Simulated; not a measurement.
Gas-phase electronic energies from the program, PBE0-D4/def2-TZVP geometries. CCSD(T)/CBS adds triple-zeta CCSD(T) − MP2 to the extrapolated MP2 energy (def2 sets, frozen cores). This one scheme is used for every species. DFT in def2-TZVPP. One conformer a species, not always the lowest.

Consider the ligand exchange at the Al–N bond: `C[S][Al]([NH2])[F]` + H–F → `C[S][Al]([F])[F]` + NH₃.

```csv
level,ΔE (kJ/mol),difference from CCSD(T)/CBS
PBE-D4,-88.2,1.0
PBE0-D4,-86.3,2.9
r2SCAN,-93.7,-4.5
MP2/def2-TZVPP,-88.2,1.0
CCSD/def2-TZVPP,-90.3,-1.1
CCSD(T)/def2-TZVPP,-89.2,0.0
HF/def2-QZVPP,-99.9,-10.7
MP2/def2-QZVPP,-89.0,0.2
SCS-MP2/def2-QZVPP,-91.8,-2.6
CCSD/CBS(def2),-90.4,-1.2
CCSD(T)/CBS,-89.2,0
```

Largest T1 diagnostic among the species: 0.012.

The D4 term adds +4.2 kJ/mol with B3LYP and +2.4 kJ/mol with PBE0; it sums over pairs of atoms, weighted by their polarisabilities, and B3LYP, whose exchange is more repulsive, gets the larger term. In def2-TZVPP, CCSD(T) changes the Hartree–Fock value by +8.5 kJ/mol (the triples alone add +1.1 kJ/mol) and MP2 changes it by +9.6 kJ/mol.

B3LYP here is the variant with VWN-RPA as its local correlation; programs differ in this.

CCSD(T)/CBS has its own doubt, a few kJ/mol and more with outer-core shells, so smaller differences from it don't rank the levels.

Wall-clock times of runs on species here (2 to 10 atoms): PBE0-D4/def2-TZVPP single point (4 runs), 0.15 to 7.5 s each; CCSD(T)/def2-TZVPP single point (4 runs), 0.25 s to 4.2 min each. They ran on 2 to 4 threads of AMD EPYC 7R13 or Arm Neoverse V2 (where recorded). Some hosts were shared, and the program was a development build.
